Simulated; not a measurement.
Saddle point of CH₇BN₂, singlet (CH₇BN₂ ([CH3][NH][BH][NH2]) → CH₄BN ([BH][N][CH3]) + NH₃ (still joined by a long B–N bond); bonds formed: N2–H5; bonds broken: N3–H5; bonds weakened to dative contacts: B1–N2), PBE0-D4/def2-TZVP structure:

| atom | x (Å) | y (Å) | z (Å) |
| --- | --- | --- | --- |
| B1 | 0.0745 | -0.8537 | 0.3214 |
| N2 | 1.6437 | -0.8353 | 0.2691 |
| N3 | -0.1599 | 0.3950 | -0.1451 |
| C4 | -1.3653 | 1.1235 | -0.3864 |
| H5 | 1.2390 | 0.2600 | -0.1343 |
| H6 | -0.5778 | -1.7846 | 0.6931 |
| H7 | 2.1424 | -0.8670 | 1.1506 |
| H8 | 2.0977 | -1.4524 | -0.3940 |
| H9 | -2.2651 | 0.5458 | -0.1413 |
| H10 | -1.4385 | 1.4229 | -1.4380 |
| H11 | -1.3909 | 2.0459 | 0.2049 |

Energies are electronic, without zero-point energy. Barriers and step energies count from the start structure reached by relaxing down the imaginary mode; all methods use the PBE0-D4 structures, on which another method's saddle can fall below an end. Basis: def2-TZVPP, with def2-QZVPP for the basis limit; cores frozen in the correlated methods. B3LYP uses VWN-RPA correlation. Extrapolation: Hartree–Fock as exp(−7.88 √X), correlation as X^−2.97.

```csv
method,barrier (kJ/mol),step energy (kJ/mol)
SPW92,203.4,186.3
PBE-D4,215.4,182.8
BLYP-D4,226.8,183.7
r2SCAN-D4,?,192.7
B97M-V,245.4,192.2
PBE0-D4,235.6,196.0
B3LYP-D4,242.6,195.2
r2SCAN0-D4,246.4,201.7
BHLYP-D4,?,209.5
CAM-B3LYP-D4,?,202.4
wB97X-V,248.7,201.4
wB97M-V,243.8,196.3
B2PLYP,241.8,193.5
PBE-QIDH,244.1,199.8
RPA on PBE,236.7,187.8
HF,304.2,224.6
MP2,234.1,190.2
CCSD,252.6,197.4
CCSD(T),240.6,190.4
```

(1) Fill in the withheld barriers. (Judge from chemistry; the value comes from the calculation.)

No T1 diagnostic of these runs exceeds 0.015.

Results:

(1) The calculation gives: CAM-B3LYP-D4 249.3; r2SCAN-D4 233.0; BHLYP-D4 266.6 kJ/mol. Each is the energy of the saddle less that of the start structure, by the same method.

For comparison, the barrier by CCSD(T) at an estimated basis limit (MP2 extrapolated from triple and quadruple zeta, plus CCSD(T) − MP2 in triple zeta) is 242.3 kJ/mol.

Labels in which every atom is bracketed show which atoms are joined, not bond orders.

For scale, one of the runs: CCSD(T)/def2-TZVPP, 222 basis functions, launched by `dft run in.yaml --threads 4 --pin off --events-out ev --progress --plain --max-ram 9574MiB`. Time: 52 s of wall clock on 4 CPU threads of an Arm Neoverse V1; the host was shared. Peak host memory: 3.7 GiB.
